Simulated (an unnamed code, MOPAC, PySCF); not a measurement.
Dimer: CHN (SMILES C#N) (first 3 atoms) with GeH4 (SMILES [GeH4]); geometry from B3LYP-D3(BJ)/def2-TZVP, rigid monomers moved along the line of their centres of mass till H3···H8 is 2.58 Å.
(charge 0, multiplicity 1):
```
atom    x (Å)    y (Å)    z (Å)
----  -------  -------  -------
C     -0.1556  -0.0408   0.5189
N     -0.3097   0.4319  -0.5140
H     -0.0117  -0.4775   1.4829
Ge     0.1441  -0.0082   5.0627
H     -0.5071   1.2266   4.4241
H     -0.7710  -0.5858   6.1489
H      1.5090   0.3632   5.6546
H      0.3507  -1.0749   3.9689
```

Counterpoise-corrected where a basis set is named; no monomer relaxation.

Cores are frozen in the correlated methods. Filled d and f shells under p-block atoms count as core. CBS(a, b) extrapolates the correlation energy as X⁻³ and adds the Hartree–Fock energy of set b. The state reached by PM7 isn't checked; PM7 holds dispersion and hydrogen-bond terms.

Codes used: unnamed code; MOPAC for PM7 (differences of heats of formation); PySCF for the dispersion terms.

```
level                              interaction energy (kcal/mol)
---------------------------------  -----------------------------
PM7                                                        -0.09
PBE-D3(BJ)/def2-TZVPPD                                     -0.98
PBE-D4/def2-TZVPPD                                         -0.87
r2SCAN-D4/def2-TZVPPD                                      -0.52
wB97X-V/def2-TZVPPD                                        -0.68
MP2/CBS(aug-cc-pVDZ, aug-cc-pVTZ)                          -0.72
SCS-MP2/aug-cc-pVTZ                                        -0.55
CCSD/aug-cc-pVDZ                                           -0.54
CCSD(T)/aug-cc-pVDZ                                   (withheld)
```

Some entries are withheld; supply them.


- CCSD(T)/aug-cc-pVDZ, interaction energy (kcal/mol): -0.62
